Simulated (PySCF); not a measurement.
# Ge(OAc)2H2: computed shieldings and shifts

Ge(OAc)2H2, C4H8GeO4, point group C2.

Geometry:
| atom | x (Å) | y (Å) | z (Å) |
| --- | --- | --- | --- |
| Ge1 | -0.729 | -0.002 | -0.507 |
| O2 | -0.452 | -0.025 | 1.319 |
| C3 | -1.634 | -0.048 | 1.909 |
| C4 | -1.587 | -0.066 | 3.404 |
| O5 | -2.653 | -0.051 | 1.243 |
| H6 | -2.601 | -0.118 | 3.812 |
| H7 | -1.078 | 0.840 | 3.764 |
| H8 | -0.991 | -0.926 | 3.743 |
| O9 | 1.082 | 0.023 | -0.868 |
| C10 | 1.241 | 0.047 | -2.179 |
| C11 | 2.667 | 0.069 | -2.633 |
| O12 | 0.275 | 0.047 | -2.918 |
| H13 | 2.713 | 0.118 | -3.726 |
| H14 | 3.179 | -0.834 | -2.270 |
| H15 | 3.182 | 0.933 | -2.188 |
| H16 | -1.336 | 1.334 | -0.904 |
| H17 | -1.304 | -1.341 | -0.942 |

GIAO calculations in PySCF 2.14.0 with density-fitted response routines on the PBE0-D3(BJ)/def2-SVP structure: isolated species, non-relativistic, equivalent atoms averaged; basis pcSseg-1 (pcSseg-2 on Ge).

**Question.** Give the isotropic shieldings (ppm) with B3LYP, PBE, PBE0.

**Answer.** 
```tsv
atoms	environment	B3LYP	PBE	PBE0
Ge1	germanium bonded to 2 O, 2 H	1368	1332	1400
O5/O12	oxygen bonded to C	-122.3	-121.0	-117.5
O2/O9	oxygen bonded to C, Ge	82.5	72.2	89.2
C3/C10	carbon bonded to C, 2 O	-5.0	1.2	1.3
C4/C11	carbon bonded to C, 3 H	157.7	159.3	162.9
H16/H17	hydrogen on a germanium bonded to 2 O	25.35	24.89	25.24
H6/H7/H8/H13/H14/H15	hydrogen on a carbon bonded to C	29.27	29.11	29.14
HOMO–LUMO gap (eV)	–	7.65	5.41	8.20
```

**Question.** And the chemical shifts, against references computed in the same way?

**Answer.** 
```json
{"atoms": "O5/O12", "nucleus, reference": "17O, H2O", "B3LYP": "456.3", "PBE": "455.6", "PBE0": "452.0"}
{"atoms": "O2/O9", "nucleus, reference": "17O, H2O", "B3LYP": "251.6", "PBE": "262.4", "PBE0": "245.4"}
{"atoms": "C3/C10", "nucleus, reference": "13C, TMS", "B3LYP": "184.2", "PBE": "178.8", "PBE0": "183.2"}
{"atoms": "C4/C11", "nucleus, reference": "13C, TMS", "B3LYP": "21.6", "PBE": "20.8", "PBE0": "21.5"}
{"atoms": "H16/H17", "nucleus, reference": "1H, TMS", "B3LYP": "6.03", "PBE": "6.30", "PBE0": "6.03"}
{"atoms": "H6/H7/H8/H13/H14/H15", "nucleus, reference": "1H, TMS", "B3LYP": "2.11", "PBE": "2.09", "PBE0": "2.12"}
```

**Question.** Which part of the shielding of Ge1 depends on the functional?

**Answer.** Diamagnetic: B3LYP 2762, PBE 2763, PBE0 2763 ppm; paramagnetic: B3LYP -1394, PBE -1431, PBE0 -1362 ppm. The diamagnetic part, set mainly by inner electrons, hardly moves; the paramagnetic part goes with low-lying magnetically allowed excitations and carries the spread.

**Question.** What couplings does PBE/pcJ-1 (pcSseg-1 on Ge) (without the spin–dipole term) give?

**Answer.** 1J(C4,H6) = 125.0, 2J(H16,H17) = 38.9, 2J(H6,H7) = -13.5, 2J(C3,H6) = -5.3, 3J(O2,H6) = -2.3 Hz (averaged over equivalent pairs; isotopes 13C, 1H, 17O).

Relativistic effects, spin–orbit coupling among them, are left out; they matter for Ge and for the light atoms bonded to it. Unscaled 17O shifts of doubly bonded oxygen tend to come out too high, by tens of ppm or more. Experimental scales use liquid or dissolved standards, which lie at an offset from isolated H2O (liquid H2O: subtract about 36 ppm).

Wall-clock times with 17 atoms in the input: B3LYP/pcSseg-1 Ge:pcSseg-2 NMR shielding, 40 s; PBE/pcSseg-1 Ge:pcSseg-2 NMR shielding, 50 s; PBE/pcJ-1 Ge:pcSseg-1 indirect spin-spin coupling, 54 s; PBE0/pcSseg-1 Ge:pcSseg-2 NMR shielding, 58 s. They ran on 2 threads of Intel Xeon Platinum 8259CL. The times give a sense of scale, and aren't a controlled comparison. The hosts were shared, so the times are rough.
